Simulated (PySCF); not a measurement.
Identify the unknown among the candidates.

All candidates are C4H11NO3Si.

| technique | computed result |
| --- | --- |
| 1H NMR | chemical shifts (computed TMS as zero) by class: 10.29 (1 H), 5.13 (1 H), 4.35 (1 H), 3.86 (3 H), 1.32 (3 H), 0.75 (2 H) ppm [GIAO PBE0/pcSseg-1] |
| Rotational structure | rotational constants A, B, C: 2.211, 0.732, 0.670 GHz [GFN2-xTB] |
| NMR, other nuclei | isotropic shieldings of nuclei other than C and H, by class: 240 (1 N), -354 (1 O), 273 (1 O), 302 (1 O), 396 (1 Si) ppm [GIAO PBE0/pcSseg-1] |
| 13C NMR | chemical shifts (computed TMS as zero) by class: 216.1 (1 C), 75.5 (1 C), 50.4 (1 C), 20.1 (1 C) ppm [GIAO PBE0/pcSseg-1] |
| Dipole | 4.47 D [PBE0/pcSseg-1] |

Electronic properties: PySCF, gas phase, density fitting. Levels stand in brackets. Isolated species at its GFN2-xTB geometry (one conformer only). NMR classes are plain means over equivalent atoms (diastereotopic ones count apart unless rotation or inversion swaps them), as if these changed places fast.

Problem. Which candidate is it?
A. `CO[C@@H]1CO[Si@@](C)(N)O1`
B. `CO[Si@@H](N)O[C@@H](C)C=O`
C. `CO[C@@H]1CO[Si@](C)(N)O1`

Solution. B. It is `CO[Si@@H](N)O[C@@H](C)C=O`. Numbering: `[CH3:1][O:2][Si@@H:3]([NH2:4])[O:5][C@@H:6]([CH3:7])[CH:8]=[O:9]`. Its formula, C4H11NO3Si, gives 1 degree of unsaturation: 0 rings and 1 π bond in the structure found. 4 carbons fall into 4 classes; from least to most shielded: aldehyde carbon [C8] (216.1 ppm), sp3 carbon bound to oxygen [C6] (75.5 ppm), methoxy carbon [C1] (50.4 ppm), methyl carbon [C7] (20.1 ppm). Hydrogen classes from least to most shielded: 1 H on an aldehyde carbon, C8 (10.29 ppm), 1 H on an oxygen-bound silicon, Si3 (5.13 ppm), 1 H on an sp3 carbon bound to oxygen, C6 (4.35 ppm), 3 H on a methoxy carbon, C1 (3.86 ppm), 3 H on a methyl carbon, C7 (1.32 ppm, a mean of values up to 0.6 ppm apart in this geometry), 2 H on a silicon-bound nitrogen, N4 (0.75 ppm, a mean of values up to 0.5 ppm apart in this geometry). The other shieldings belong to: 240 ppm, silicon-bound nitrogen [N4]; -354 ppm, aldehyde oxygen [O9]; 273 ppm, silyl ether oxygen [O5]; 302 ppm, silyl ether oxygen [O2]; 396 ppm, oxygen-bound silicon [Si3]. The optimised geometry has point group C1 and is an asymmetric top.

The others, at the same levels:
- `CO[C@@H]1CO[Si@@](C)(N)O1` fails: its computed 13C shifts are 102.8 (1 C), 73.3 (1 C), 56.3 (1 C), -3.4 (1 C) ppm, 1H shifts are 5.12 (1 H), 4.25 (1 H), 4.10 (1 H), 3.58 (3 H), 0.83 (2 H), 0.07 (3 H) ppm and rotational constant A is 2.324 GHz (against 2.211 GHz).
- `CO[C@@H]1CO[Si@](C)(N)O1` fails: its computed 13C shifts are 102.2 (1 C), 74.5 (1 C), 56.2 (1 C), -4.9 (1 C) ppm, 1H shifts are 5.03 (1 H), 4.23 (1 H), 4.18 (1 H), 3.62 (3 H), 0.85 (2 H), 0.04 (3 H) ppm and rotational constant A is 2.340 GHz (against 2.211 GHz).

Cost: 3 timed runs behind this (PBE0/pcSseg-1 NMR shielding; inputs of 20 atoms) took 46 to 60 s of wall time each, on one thread of Arm Neoverse V1. The hosts were shared with other jobs, which can slow a run.
